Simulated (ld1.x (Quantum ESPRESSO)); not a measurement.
**Building the ultrasoft potential for silver (Ag) (PW91, fully relativistic).**

| Quantity | Value |
| --- | --- |
| Element | silver (Ag) |
| Generator | ld1.x (Quantum ESPRESSO) 7.5 |
| Type | ultrasoft |
| Functional | PW91 |
| Relativity | fully relativistic |
| Frozen core | [Kr] |
| Valence charge | 11 |
| Reference configuration | 4d10 5s1 5p0 |
| Partial waves | 5s (bound): rcut 2.30, rcutus 2.65 bohr; 5s channel at 0.05 Ry: rcut 2.30, rcutus 2.65 bohr; 5p (bound, empty): rcut 4.10, rcutus 4.40 bohr; 5p channel at 2.9 Ry: rcut 4.10, rcutus 4.40 bohr; 4d (bound): rcut 2.05, rcutus 2.20 bohr; 4d channel at 2.15 Ry: rcut 2.05, rcutus 2.20 bohr |
| Local potential | all-electron potential smoothed inside 4.00 bohr (lloc = -1) |
| Core correction | none |
| Augmentation charge | PSQ, radius 1.50 bohr |

Open shells are filled in proportion to 2j + 1 (rel_dist='average').

(1) Estimate the cutoffs (Ry, on a coarse ladder) from which the occupation-weighted sum of valence levels, in a spherical-Bessel basis at the reference potential, stays within 10 and 1 mRy of its value at 400 Ry.

(2) Does the potential have ghost states?

(3) Is the overlap operator S = 1 + Σ q|β⟩⟨β| positive definite (Bessel basis up to 400 Ry)?

(4) Which valence shell sets the plane-wave cutoff?

## Answers

(1) 21 Ry and 35 Ry.

(2) No extra level below or beside the all-electron valence levels (s, p1/2, p3/2, d3/2, d5/2, f tested).

(3) Yes: its lowest eigenvalue is 0.55 (s channel).

(4) 4d: its level needs 21 Ry to come within 1 mRy, against 6 Ry for 5s.

Test run stopped at test 1 of 7 (negative rho).

Cost: the run behind this took 2.4 s of wall time on one thread (processor not recorded).
